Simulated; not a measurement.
One composition, many first guesses: GeF3(OH). Multiplicity 1 throughout.

Method: B3LYP (VWN5)/def2-TZVP, restricted.

```
                                          start                                                                                                    first stationary point          final structure  point group  ΔE (kcal/mol)
-  --------------------------------------------  ------------------------------------------------------------------------------------------------------------------------  -----------------------  -----------  -------------
A  square pyramidal with the centre at the apex     first-order saddle (Cs; tetrahedral; against the end: another conformation, F–Ge–O–H torsions 0/121° against 60/180°)  same bonds, tetrahedral           Cs            0.0
B  square pyramidal with the centre at the apex  first-order saddle (Cs; tetrahedral; against the end: another conformation, F–Ge–O–H torsions 0/121° against 60/61/180°)  same bonds, tetrahedral           Cs            0.0
C                 square planar, trans F/F, F/O     first-order saddle (Cs; tetrahedral; against the end: another conformation, F–Ge–O–H torsions 0/121° against 60/180°)  same bonds, tetrahedral           Cs            0.0
D         trigonal monopyramidal, O at the apex                                                                                                                   minimum  same bonds, tetrahedral           Cs            0.0
E                             seesaw, trans F/F                                                                                                                   minimum  same bonds, tetrahedral           Cs            0.0
F                                   tetrahedral                                                                                                                   minimum  same bonds, tetrahedral           Cs            0.0
G                 square planar, trans F/F, F/O     first-order saddle (Cs; tetrahedral; against the end: another conformation, F–Ge–O–H torsions 0/121° against 60/180°)  same bonds, tetrahedral           Cs            0.0
```

A symmetric start tends to keep its symmetry and may stop on a saddle point; such points were followed down their imaginary modes. ΔE is the electronic energy of the final structure above the lowest one found. Bonds are judged by distance (1.2 times the sum of covalent radii, 1.32 for bridging hydrogen, 1.5 where pieces are held stiffly; atoms across a flat four-ring of two O, N, S or halogen bridges, and doubly bridged s-block atoms, are not joined). An optimiser finds the nearest stationary point, so a lower structure may exist.
